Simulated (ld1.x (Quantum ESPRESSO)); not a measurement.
How hard is this Cd (Z = 48) TM potential?

| Quantity | Value |
| --- | --- |
| Element | cadmium |
| Generator | ld1.x (Quantum ESPRESSO) 7.5 |
| Type | norm-conserving Troullier–Martins (Kleinman–Bylander form) |
| Functional | LDA (PZ) |
| Relativity | fully relativistic |
| Frozen core | [Kr] |
| Valence charge | 12 |
| Reference configuration | 4d10 5s2 5p0 |
| Partial waves | 5s (bound): rc 1.90 bohr; 4d (bound): rc 1.75 bohr; 5p (bound, empty): rc 2.85 bohr |
| Local potential | the p channel |
| Core correction | a·sin(br)/r model core inside 1.40 bohr |

Open shells are filled in proportion to 2j + 1 (rel_dist='average').

The pseudo-atom Hamiltonian at the reference potential is diagonalised in spherical Bessel functions j_l(qr) that vanish at 20 bohr, with q² up to the cutoff. All-electron valence levels (Ry): 5s -0.4382, 4d3/2 -0.9054, 4d5/2 -0.8538, 5p1/2 -0.1079, 5p3/2 -0.0935.

**Question.** How do the lowest levels (Ry) of each channel move with the cutoff, and are there ghosts?

**Answer.**

```csv
cutoff (Ry),s #1,s #2,d3/2 #1,d3/2 #2,d5/2 #1,d5/2 #2,p1/2 #1,p3/2 #1,f #1,Σ f·Δε (mRy)
8,-0.4309,0.0088,0.0635,0.1424,0.0635,0.1423,-0.0973,-0.0973,0.1143,9394.2
18,-0.4361,0.0085,0.0565,0.1106,0.0556,0.1080,-0.0979,-0.0979,0.1143,9308.4
35,-0.4377,0.0084,-0.6907,0.0663,-0.6585,0.0664,-0.0979,-0.0979,0.1143,2031.3
55,-0.4381,0.0084,-0.8988,0.0660,-0.8481,0.0661,-0.0979,-0.0979,0.1143,60.8
90,-0.4381,0.0084,-0.9052,0.0660,-0.8536,0.0661,-0.0979,-0.0979,0.1143,1.6
140,-0.4382,0.0084,-0.9054,0.0660,-0.8538,0.0661,-0.0979,-0.0979,0.1143,0.1
400,-0.4382,0.0084,-0.9054,0.0660,-0.8538,0.0661,-0.0979,-0.0979,0.1143,0.0
```

Result: no extra level below or beside the all-electron valence levels (s, d3/2, d5/2, p1/2, p3/2, f tested); 10 mRy is reached at 70 Ry and 1 mRy at 110 Ry.

Its largest configuration-test error is -320 meV.

The run behind this took 3.1 s on one thread (processor not recorded).
